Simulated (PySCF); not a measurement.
## C₆ coefficients of unlike pairs at wB97X-V

Calculated with PySCF 2.14 from the dipole response of each species, C₆(A,B) = (3/π) ∫ α_A(iu) α_B(iu) du, in atomic units, from isotropic polarisabilities. For ions this is the dispersion term alone; charge-induced terms of lower order in 1/R come first.

```
species                configuration                                                                                              basis      relativity  α (bohr³)  C₆ (like pair)
     Ti            [Ar] 3d2 4s2 (3F)                                                                            dyall-av2z (16s12p7d2f)            none      112.1            1336
     B⁺                [He] 2s2 (1S)                                                                         aug-cc-pV5Z (7s6p5d4f3g2h)            none      10.92           30.06
    Rn⁺  [Xe] 4f14 5d10 6s2 6p5 (2P)  aug-cc-pVQZ-PP with one added diffuse shell each of s, p, d, f, g type with ECP60MDF (8s8p6d4f3g)  core potential      21.93           220.5
```

(1) Estimate C₆ for Rn⁺ with Ti.

No spin-orbit coupling is included.

The other pairs:

```
   pair     C₆
 B⁺, Ti  186.0
Rn⁺, B⁺  77.78
```

Answers

(1) The integral gives 439.9. The combination rule 2 C_A C_B / (C_A α_B/α_A + C_B α_A/α_B) gives 424.4 and the geometric mean 542.9.
